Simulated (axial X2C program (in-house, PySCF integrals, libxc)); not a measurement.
# Excited states of NaRa⁺ by EOM-EE-CCSD

Computed with an in-house all-electron X2C program for linear molecules (integrals from PySCF): two-component X2C with atomic mean-field Coulomb and Gaunt terms, Gaussian nuclei, basis Ra dyall-acv3z, Na dyall-acv3z with contracted cores.

R = 3.875 Å (near the PBE0 minimum at charge 1 of the determinant lowest at the starting distance; the state shown can have its own minimum elsewhere).

Hartree–Fock spinors of NaRa⁺ (one of each Kramers pair; a window near the gap, which can cut inner shells):

| ω | occupied | ε (eV) | character |
| --- | --- | --- | --- |
| 1/2 | yes | -30.47 | 100% Ra p |
| 3/2 | yes | -24.20 | 100% Ra p |
| 1/2 | yes | -24.14 | 99% Ra p |
| 1/2 | yes | -8.53 | 48% Ra s, 28% Na s, 14% Na p |
| 1/2 | no | -3.46 | 37% Ra p, 25% Na s, 17% Ra s |
| 1/2 | no | -2.60 | 56% Ra p, 33% Na p, 5% Na d |
| 3/2 | no | -2.47 | 47% Ra p, 40% Na p, 8% Ra d |
| 1/2 | no | -2.06 | 34% Ra d, 28% Na p, 20% Ra p |
| 1/2 | no | -1.99 | 42% Ra d, 24% Ra p, 17% Na p |
| 3/2 | no | -1.98 | 64% Ra d, 27% Ra p, 7% Na p |

Vertical excitation energies from the closed-shell determinant state of NaRa⁺:

| Ω | excitation (eV) | cm⁻¹ | hole of the leading pair | particle of the leading pair | weight of the pair (for Ω = 0 its time-reversed partner can hold as much again) | singles weight |
| --- | --- | --- | --- | --- | --- | --- |
| 0⁻ | 1.075 | 8672 | 48% Ra sσ, 28% Na sσ, 14% Na pσ | 25% Ra dσ, 24% Ra pσ, 21% Ra sσ | 0.49 | 0.98 |
| 1 | 1.083 | 8731 | 48% Ra sσ, 28% Na sσ, 14% Na pσ | 25% Ra dσ, 24% Ra pσ, 21% Ra sσ | 0.98 | 0.98 |
| 0⁺ | 1.657 | 13368 | 48% Ra sσ, 28% Na sσ, 14% Na pσ | 57% Ra dπ, 17% Na pπ, 14% Ra pπ | 0.48 | 0.97 |
| 0⁻ | 1.673 | 13494 | 48% Ra sσ, 28% Na sσ, 14% Na pσ | 58% Ra dπ, 17% Na pπ, 13% Ra pπ | 0.48 | 0.97 |
| 1 | 1.703 | 13735 | 48% Ra sσ, 28% Na sσ, 14% Na pσ | 59% Ra dπ, 17% Na pπ, 12% Ra pπ | 0.51 | 0.96 |
| 2 | 1.733 | 13975 | 48% Ra sσ, 28% Na sσ, 14% Na pσ | 65% Ra dπ, 16% Na pπ, 9% Na dπ | 0.96 | 0.96 |
| 0⁺ | 2.277 | 18368 | 48% Ra sσ, 28% Na sσ, 14% Na pσ | 46% Ra dσ, 16% Na sσ, 15% Ra sσ | 0.45 | 0.90 |
| 0⁻ | 2.356 | 19005 | 48% Ra sσ, 28% Na sσ, 14% Na pσ | 57% Ra dσ, 21% Ra pσ, 8% Na sσ | 0.46 | 0.93 |
| 1 | 2.359 | 19024 | 48% Ra sσ, 28% Na sσ, 14% Na pσ | 58% Ra dσ, 21% Ra pσ, 8% Na sσ | 0.93 | 0.93 |

This point took 66 s on 1 thread of Arm Neoverse V2 (shared host).

Reference electrons by ω block (each with its −ω partner): 1/2: 29, 3/2: 14, 5/2: 5, 7/2: 1. 18 electrons of NaRa⁺ correlated (inner shells frozen), 84 natural virtual spinors (a truncated set); levels can be off by some tenths of an eV. Roots sought by Ω: (0: 5, 1: 4, 2: 3, 3: 1); the list ends where they run out and leaves out roots under 60 % singles weight. The solver can skip a root, and states that need a further excitation, which the method places far too high, are missing though they may lie low or lowest. T1 of the reference 0.015 (Lee–Taylor). Number of frozen shells: Ra 5 s, 4 p, 3 d, 1 f; Na 1 s.
